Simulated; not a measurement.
The numbers below are computed, except where a source is named.
Species: Ba2+. Configuration: [Xe] (the NIST ground configuration).

Code: a radial shooting solver on a logarithmic mesh with Libxc functionals. Model: non-relativistic Kohn-Sham, exchange-only LDA, spin-polarised, spherical densities, point nucleus; relativity is left out, which matters for an element this heavy.

Energy parts (eV):
total: -214268.85
kinetic: 214268.85
electron-nucleus: -507227.74
Hartree: 83586.25
exchange: -4896.21

Orbitals (lengths in bohr, moments of r in powers of bohr; <r^-3> diverges for s and p1/2; r(max) is where P^2 peaks):
orbital  occ.  eigenvalue (eV)   r(max)   <1/r>  <r^-3>      <r>
1s          2        -35540.29  0.01799   55.42       -  0.02715
2s          2        -5475.035  0.09912   12.77       -   0.1165
2p          6        -5168.965  0.07733   12.79    5833  0.09904
3s          2        -1162.765   0.2805   4.702       -   0.3068
3p          6        -1031.523   0.2670   4.635    1121   0.2967
3d         10        -786.3768   0.2159   4.514   185.2   0.2673
4s          2        -235.0356   0.6530   1.970       -   0.7045
4p          6        -187.1677   0.6658   1.875   235.3   0.7290
4d         10        -103.7863   0.6934   1.660   31.47   0.7968
5s          2         -42.0080    1.530  0.7711       -    1.701
5p          6         -29.4735    1.688  0.6769   33.07    1.922

The highest occupied level is 5p at -29.474 eV. The density falls to 0.001 e/bohr^3 at r = 3.79 bohr. Summed over all electrons, <r^2> = 45.46 bohr^2, which gives a Langevin (diamagnetic) susceptibility term of -36 x 10^-6 cm^3/mol.

Run time: the calculation behind this took 0.31 s on one thread of Arm Neoverse N1. The host was shared with other jobs, which can slow a run.
